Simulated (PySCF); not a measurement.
Someone meant to run HF/6-31G, IEF-PCM(water) (PySCF) on CBF2NO, singlet, at a GFN2-xTB geometry.

Here is a job for PySCF.
```python
from pyscf import gto, scf, solvent

mol = gto.Mole()
mol.atom = '''
    B     0.497995   -0.392487    0.721870
    F     1.776533   -0.639011    0.862894
    F    -0.279599   -0.685537    1.740453
    N     0.004321    0.168513   -0.456687
    C    -0.761050    0.641157   -1.241672
    O    -1.428291    1.107105   -2.049078
'''
mol.basis = '6-31g'
mol.charge = 0
mol.spin = 0
mol.verbose = 4
mol.build()

mf = scf.RHF(mol)
mf = mf.PCM()
mf.with_solvent.method = 'IEF-PCM'
mf.with_solvent.eps = 'water'
mf.kernel()
```

It wrote (shortened):

```
[INPUT]  5 C     -0.761050000000   0.641157000000  -1.241672000000 AA   -1.438176067100   1.211611132848  -2.346420016541 Bohr   0.0
[INPUT]  6 O     -1.428291000000   1.107105000000  -2.049078000000 AA   -2.699078816181   2.092125241137  -3.872196227872 Bohr   0.0

nuclear repulsion = 196.016602887017
number of shells = 30
number of NR pGTOs = 132
number of NR cGTOs = 54
basis = 6-31g
ecp = {}

******** <class 'pyscf.solvent._attach_solvent.PCMRHF'> ********
method = PCMRHF
initial guess = minao
damping factor = 0
level_shift factor = 0
DIIS = <class 'pyscf.scf.diis.CDIIS'>
diis_start_cycle = 1
diis_space = 8
diis_damp = 0
SCF conv_tol = 1e-09
SCF conv_tol_grad = None
SCF max_cycles = 50
direct_scf = True
direct_scf_tol = 1e-13
******** <class 'pyscf.solvent.pcm.PCM'> (In testing) ********

WARN: PCM is an experimental feature. It is still in testing.
Features and APIs may be changed in the future.

lebedev_order = 29 (302 grids per sphere)
eps = water
frozen = False
Set gradient conv threshold to 3.16228e-05
Initial guess from minao.
Traceback (most recent call last):
  File "input.py", line 22, in <module>
  File "<string>", line 2, in kernel
  File "site-packages/pyscf/scf/hf.py", line 2099, in scf
  File "site-packages/pyscf/scf/hf.py", line 132, in kernel
  File "site-packages/pyscf/solvent/_attach_solvent.py", line 88, in get_veff
  File "site-packages/pyscf/solvent/ddcosmo.py", line 764, in kernel
  File "site-packages/pyscf/solvent/pcm.py", line 470, in _get_vind
  File "site-packages/pyscf/solvent/pcm.py", line 433, in build
TypeError: unsupported operand type(s) for -: 'str' and 'float'
```

Find the mistake and give the fix.

Eps was given the solvent's name. The program stops before any SCF cycle: `TypeError: unsupported operand type(s) for -: 'str' and 'float'`. Mend: 78.3553.
```diff
 mf.with_solvent.method = 'IEF-PCM'
-mf.with_solvent.eps = 'water'
+mf.with_solvent.eps = 78.3553
 mf.kernel()
```
The mended run converges to -390.76613 Eh.
